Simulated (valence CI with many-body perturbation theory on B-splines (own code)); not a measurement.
Hyperfine factors and g values of Bk LXXXII

Computed by configuration interaction combined with many-body perturbation theory (CI+MBPT): six valence electrons over a frozen Dirac-Fock core [Ne], radial functions for each j: 9 s, 9 p, 8 d, 6 f, 3 g, 1 h, with the one-electron correlation potential Σ1 (screened to all orders), the two-electron term Σ2, the three-electron term Σ3, Breit, model QED; selected single and double excitations, second order for the rest, scaled by the run's own slope (own B-spline code, finite nucleus).

No measured spectrum was set against this ion. As an estimate, large intervals hold to a few tenths of a per cent, small ones and those within an open d or f shell to about a per cent. Among the levels kept, up to 1400 cm⁻¹ of a level comes from second order outside the variational space, and about a tenth of that is noise between levels of different J, which matters for small intervals.

A/g_I is the dipole constant over the nuclear g factor μ/I (μ in nuclear magnetons, uniformly magnetised nucleus), B/Q the quadrupole constant per barn. Both hold the static response of the core; the bare values leave it out. Large factors of s and p1/2 electrons are usually good to 5 to 10 %; those of open d and f shells near neutrality can be off by tens of per cent, and small factors of p3/2, d and f electrons come from cancelling terms and can be off by a factor of two or in sign, in half-filled shells by more. B is blank for J = 1/2, where it vanishes, and for nearly pure S terms. Energies count from the lowest level. Levels with J = 0 are left out.

Levels are named by their leading jj configuration (3d3/2^4 stands for four electrons in 3d with j = 3/2), which in mixed levels can hold well under half, so a name can repeat and another be missing. Letters in brackets count levels of one name in rising energy.

```
                             Level  E (eV)      g  A/g_I (MHz)  A/g_I bare  B/Q (MHz/b)  B/Q bare
        (3s^2 3p1/2^2 3p3/2^2) J=2     0.0  1.313       546000      542000        38200     37700
    (3s^2 3p1/2^2 3p3/2 3d3/2) J=2   334.7  1.036       421000      425000        -6350     -6040
    (3s^2 3p1/2^2 3p3/2 3d3/2) J=3   347.4  1.054       419000      423000      1360000   1360000
    (3s^2 3p1/2^2 3p3/2 3d3/2) J=1   347.8  1.063       414000      418000      -551000   -548000
    (3s^2 3p1/2^2 3p3/2 3d5/2) J=4   619.4  1.231       273000      275000      1370000   1360000
    (3s^2 3p1/2^2 3p3/2 3d5/2) J=2   632.2  1.203       150000      155000      -776000   -767000
    (3s^2 3p1/2^2 3p3/2 3d5/2) J=3   656.4  1.206       240000      243000      -126000   -121000
    (3s^2 3p1/2^2 3p3/2 3d5/2) J=1   673.5  1.061      -215000     -202000       174000    174000
        (3s^2 3p1/2^2 3d3/2^2) J=2   684.2  0.760       297000      307000         3900      4100
    (3s^2 3p1/2^2 3d3/2 3d5/2) J=3   977.1  1.060       165000      172000        55700     56100
    (3s^2 3p1/2^2 3d3/2 3d5/2) J=2   992.5  1.150       127000      134000      -102000   -105000
    (3s^2 3p1/2^2 3d3/2 3d5/2) J=4   997.8  1.035       180000      188000       391000    398000
    (3s^2 3p1/2^2 3d3/2 3d5/2) J=1  1001.0  1.486       -26100      -23000        75500     76800
        (3s^2 3p1/2^2 3d5/2^2) J=4  1281.7  1.171       113000      119000       168000    171000
        (3s^2 3p1/2^2 3d5/2^2) J=2  1296.0  1.186       112000      118000      -112000   -114000
          (3s^2 3p1/2 3p3/2^3) J=1  1343.7  1.480     -1540000    -1510000      -593000   -587000
          (3s^2 3p1/2 3p3/2^3) J=2  1355.9  1.136      2650000     2610000     -1230000  -1210000
          (3s 3p1/2^2 3p3/2^3) J=2  1631.5  1.435      5630000     5540000     -1070000  -1060000
(3s^2 3p1/2 3p3/2^2 3d3/2) J=1 [a]  1650.1  1.161     -2740000    -2690000      -375000   -372000
(3s^2 3p1/2 3p3/2^2 3d3/2) J=2 [a]  1663.4  1.028      1250000     1240000      -580000   -575000
(3s^2 3p1/2 3p3/2^2 3d3/2) J=1 [b]  1673.3  1.052      1120000     1110000      -279000   -277000
(3s^2 3p1/2 3p3/2^2 3d3/2) J=3 [a]  1673.7  1.043      1250000     1240000        66900     68700
    (3s^2 3p1/2 3p3/2^2 3d3/2) J=4  1682.4  1.026      1500000     1490000       218000    222000
(3s^2 3p1/2 3p3/2^2 3d3/2) J=2 [b]  1704.1  0.778      2330000     2310000       715000    714000
(3s^2 3p1/2 3p3/2^2 3d3/2) J=3 [b]  1724.4  1.145        -4170        4740       108000    110000
(3s^2 3p1/2 3p3/2^2 3d3/2) J=2 [c]  1739.1  1.240      1290000     1280000      -162000   -164000
(3s^2 3p1/2 3p3/2^2 3d3/2) J=1 [c]  1749.2  1.283      -197000     -186000       679000    673000
(3s^2 3p1/2 3p3/2^2 3d3/2) J=1 [d]  1768.7  1.028     -2130000    -2080000      -525000   -518000
(3s^2 3p1/2 3p3/2^2 3d5/2) J=4 [a]  1942.4  1.289      -501000     -487000       313000    315000
(3s^2 3p1/2 3p3/2^2 3d5/2) J=3 [a]  1943.0  1.303      -784000     -765000       134000    135000
(3s 3p1/2^2 3p3/2^2 3d3/2) J=2 [a]  1945.2  1.375      4560000     4490000      -351000   -352000
(3s 3p1/2^2 3p3/2^2 3d3/2) J=1 [a]  1950.5  1.680      4200000     4140000      -237000   -234000
(3s 3p1/2^2 3p3/2^2 3d3/2) J=3 [a]  1958.8  1.272      3680000     3620000        13000     10400
(3s^2 3p1/2 3p3/2^2 3d5/2) J=4 [b]  1959.4  1.162      1320000     1310000        67300     68900
    (3s^2 3p1/2 3p3/2^2 3d5/2) J=5  1962.8  1.175      1170000     1160000       238000    240000
```

Cost: the run behind this took 7.6 min on one thread of Intel Xeon at 2.3 GHz. The host was shared, so the time is rough.
